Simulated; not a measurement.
The numbers below are computed, except where a source is named.
Question: Coulomb parameter of the 5f shell of the neptunium ion Np2+ in the model configuration [Rn] 5f4 7s1, as a second difference U = [E(n + 0.25) + E(n - 0.25) - 2 E(n)] / (0.25)^2 with all orbitals relaxed. "Bare": the charge of the atom changes with n. "Screened": the 7s shell takes up the change at fixed total charge, which measures U(5f,5f) + U(7s,7s) - 2 U(5f,7s). Code: a radial shooting solver on a logarithmic mesh with Libxc functionals. Model: scalar-relativistic Kohn-Sham, PBE, spin-unpolarised, spherical densities, point nucleus. Estimate both.

Answer: U(bare) = 12.753 eV, U(screened by 7s) = 3.493 eV, against the Slater integral F0(5f,5f) = 18.213 eV with frozen orbitals.

Time and hardware: 5 timed runs behind this took 0.26 s of wall time each, on one thread of Arm Neoverse N1. The hosts were shared with other jobs.
